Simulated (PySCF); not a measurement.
In2(mu-NH2)2(Cl)4 (Cl4H4In2N2), SMILES [NH2][In]([Cl])[Cl].[NH2][In]([Cl])[Cl] (of the two monomers; the molecule is their bridged dimer), neutral, multiplicity 1.

The structure is a stationary point at B3LYP-D3(BJ)/def2-SVP. The isomer is the one that the SMILES or the coordinates give; other isomers of the formula were not compared. The def2 effective core potentials stand for the cores of In; spin–orbit coupling is left out. One conformer was computed; it need not be the lowest.

Method: r2SCAN/def2-SVP (PySCF).

Isolated molecule, no solvent.

```
Item                                                                                                              Value
---------------------------------------------------------------------------------------------  ------------------------
total energy                                                                                        -2332.59453 hartree
point group                                                                                                         D2h
highest occupied level                                                                                         -7.72 eV
lowest empty level                                                                                             -2.89 eV
orbital gap                                                                                                     4.83 eV
dipole moment                                                                                                    0.00 D
quadrupole, principal values (traceless, Buckingham form, about the centre of nuclear charge)  -23.63, -9.32, 32.95 D·Å
mean static polarisability                                                                       111.5 bohr³ (16.52 Å³)
polarisability, principal values                                                               79.3, 126.7, 128.5 bohr³
```
